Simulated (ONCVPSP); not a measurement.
## thorium, ONCV: configuration errors across variants

thorium, optimised norm-conserving Vanderbilt (ONCV), made with ONCVPSP 4.0.1 (BLYP, fully relativistic). Core [Xe] 4f14, reference 5d10 6s2 6p6 6d2 (charge +2). Waves: 6s: rc 2.50 bohr, ncon 4, nbas 7, qcut 3.9 1/bohr, 2 projectors, debl 0.8 Ha; 6p: rc 2.15 bohr, ncon 3, nbas 8, qcut 3.1 1/bohr, 2 projectors, debl 3.2 Ha; 5d+6d: rc 1.20 bohr, ncon 4, nbas 9, qcut 12.1 1/bohr, 2 projectors; f scattering state at 0.08 Ha: rc 2.35 bohr, ncon 4, nbas 8, qcut 4.5 1/bohr, 2 projectors, debl 1.8 Ha. Local part: polynomial inside 0.85 bohr (lpopt 3, dvloc0 4 Ha). Core correction: Teter function, fcfact 2.75, rcfact 1.4.

Open shells are filled in proportion to 2j + 1.

In the s channel the program set the typed energies aside and used -2.146, 0.050 Ha. In the f channel the program set the typed energies aside and used -0.588, 1.212 Ha (j = l + 1/2; the other j can differ).

All-electron excitation energies from the reference (eV): (1) 5d10 6s2 6p6 6d2 7s2 -18.947; (2) 5d10 6s2 6p6 6d2 7s1 -12.181; (3) 5d10 6s2 6p6 6d1 18.678.

A true bound ghost makes a file unfit for plane-wave use even where its test errors are small: the radial tests pick states by their node count and pass the ghost by.

Errors AE − PS in meV (a dash: test not solved or not reliable):

```tsv
change	(1)	(2)	(3)	bound ghosts	GHOST(+) flags above zero
base	+2.8	+2.5	+2.7	s, p3/2, f7/2, p1/2, f5/2	none
core correction Teter function, fcfact 1.3, rcfact 1.4	+3.0	+2.6	+2.8	s, p3/2, f7/2, p1/2, f5/2	none
core correction Teter function, fcfact 2.4, rcfact 1.4	+2.8	+2.5	+2.7	s, p3/2, f7/2, p1/2, f5/2	none
core correction Teter function, fcfact 3.5, rcfact 1.4	+2.7	+2.5	+2.6	s, p3/2, f7/2, p1/2, f5/2	none
core correction Teter function, fcfact 4.7, rcfact 1.4	+2.6	+2.4	+2.5	s, p3/2, f7/2, p1/2, f5/2	none
core correction Teter function, fcfact 6.2, rcfact 1.4	+2.5	+2.4	+2.5	s, p3/2, f7/2, p1/2, f5/2	none
core correction Teter function, fcfact 7.5, rcfact 1.4	+2.5	+2.4	+2.4	s, p3/2, f7/2, p1/2, f5/2	none
```

Give the same row for: core correction Teter function, fcfact 5.8, rcfact 1.4.

+2.6, +2.4, +2.5; bound ghosts: s, p3/2, f7/2, p1/2, f5/2; GHOST(+) flags above zero: none.

Timing: 7 timed runs behind this needed 8.9 to 9.1 s of wall time each (median 8.9 s), on one thread (processor not recorded).
